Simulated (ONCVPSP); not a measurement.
## What the settings do to the ONCV potential of francium (Fr)

Base potential:

francium, optimised norm-conserving Vanderbilt (ONCV), made with ONCVPSP 4.0.1 (PBEsol, scalar-relativistic). Core [Xe] 4f14 5d10, reference 6s2 6p6 7s1. Waves: 6s+7s: rc 3.15 bohr, ncon 4, nbas 8, qcut 4.8 1/bohr, 3 projectors, debl 2.9 Ha; 6p: rc 2.75 bohr, ncon 5, nbas 10, qcut 5.1 1/bohr, 2 projectors, debl 3.5 Ha; d scattering state at 0.11 Ha: rc 3.45 bohr, ncon 4, nbas 7, qcut 2.4 1/bohr, 2 projectors, debl 0.3 Ha. Local part: polynomial inside 2.15 bohr (lpopt 3, dvloc0 3 Ha). Core correction: polynomial model core, fcfact 0.25.

In the d channel the program set the typed energies aside and used 0.050, 0.350 Ha.

Cutoffs, loose and tight: the cutoffs (Ha) at which the residual kinetic energy of the hardest occupied pseudo-wave falls to 1 and 0.1 mHa per electron. They do not see the model core or the augmentation charge, which bear on the density cutoff. Test errors are all-electron minus pseudo excitation energies from the reference, over the configurations 6s2 6p6 7s0; 6s2 6p6 7s0.5; 6s2 6p6 7s0 7p1; 6s2 6p5 7s1. A dash means not determined; rows that change the core or the reference have their own tests.

A true bound ghost makes a file unfit for plane-wave use even where its test errors are small: the radial tests pick states by their node count and pass the ghost by.

```csv
change,outcome,"cutoff, loose","cutoff, tight",bound ghosts,GHOST(+) flags above zero,largest test error (meV)
base,"generated, projector energies reset by the program",8.4 Ha,10 Ha,none,none,-16
"all radii but the core radius scaled by about 0.78 (s 2.44, p 2.14, d 2.68 bohr); local potential polynomial inside 1.66 bohr (lpopt 3, dvloc0 3 Ha)",generated,10.0 Ha,12 Ha,none,s,-15
"all radii but the core radius scaled by about 0.84 (s 2.64, p 2.32, d 2.90 bohr); local potential polynomial inside 1.80 bohr (lpopt 3, dvloc0 3 Ha)",generated,9.7 Ha,12 Ha,none,s,-15
"all radii but the core radius scaled by about 0.90 (s 2.84, p 2.48, d 3.12 bohr); local potential polynomial inside 1.94 bohr (lpopt 3, dvloc0 3 Ha)",generated,9.3 Ha,11 Ha,none,s,-15
"all radii but the core radius scaled by about 0.96 (s 3.04, p 2.66, d 3.32 bohr); local potential polynomial inside 2.08 bohr (lpopt 3, dvloc0 3 Ha)","generated, projector energies reset by the program",8.7 Ha,11 Ha,none,none,-15
"all radii but the core radius scaled by about 1.07 (s 3.38, p 2.94, d 3.70 bohr); local potential polynomial inside 2.30 bohr (lpopt 3, dvloc0 3 Ha)","generated, projector energies reset by the program",7.9 Ha,9.8 Ha,none,d,-17
"all radii but the core radius scaled by about 1.13 (s 3.56, p 3.10, d 3.90 bohr); local potential polynomial inside 2.42 bohr (lpopt 3, dvloc0 3 Ha)","generated, projector energies reset by the program",7.3 Ha,9.3 Ha,none,none,-18
"all radii but the core radius scaled by about 1.19 (s 3.74, p 3.28, d 4.10 bohr); local potential polynomial inside 2.56 bohr (lpopt 3, dvloc0 3 Ha)","generated, projector energies reset by the program",6.7 Ha,8.8 Ha,none,none,-28
"all radii but the core radius scaled by about 1.24 (s 3.92, p 3.42, d 4.28 bohr); local potential polynomial inside 2.68 bohr (lpopt 3, dvloc0 3 Ha)","generated, projector energies reset by the program",6.3 Ha,8.4 Ha,none,s,-19
"all radii but the core radius scaled by about 1.31 (s 4.12, p 3.60, d 4.52 bohr); local potential polynomial inside 2.82 bohr (lpopt 3, dvloc0 3 Ha)","generated, projector energies reset by the program",5.7 Ha,8.0 Ha,s,none,-24
```

(1) What comes out with this change to the base: all radii but the core radius scaled by about 1.03 (s 3.26, p 2.84, d 3.56 bohr); local potential polynomial inside 2.22 bohr (lpopt 3, dvloc0 3 Ha)?

Answers

(1) outcome: generated, projector energies reset by the program; cutoff, loose: 8.2 Ha; cutoff, tight: 10 Ha; bound ghosts: none; GHOST(+) flags above zero: none; largest test error (meV): -16.

Reading the sweep of the scale of all radii but the core radius (base = 1) (base included, trends over the rows without a ghost): The loose cutoff falls from 10.0 Ha at 0.78 to 6.3 Ha at 1.24. A larger radius leaves more room for a smooth pseudo-wave, so fewer plane waves are needed; a smaller one forces it to follow the all-electron wave where it bends sharply. The median size of the test errors (rows with all tests solved) is not monotonic: lowest 0.4 meV at 0.84, highest 8.4 meV at 1.19. Bound ghosts are found at 1.31.

Timing: 11 timed runs behind this took 5.1 to 7.1 s of wall time each (median 5.5 s), on one thread (processor not recorded).
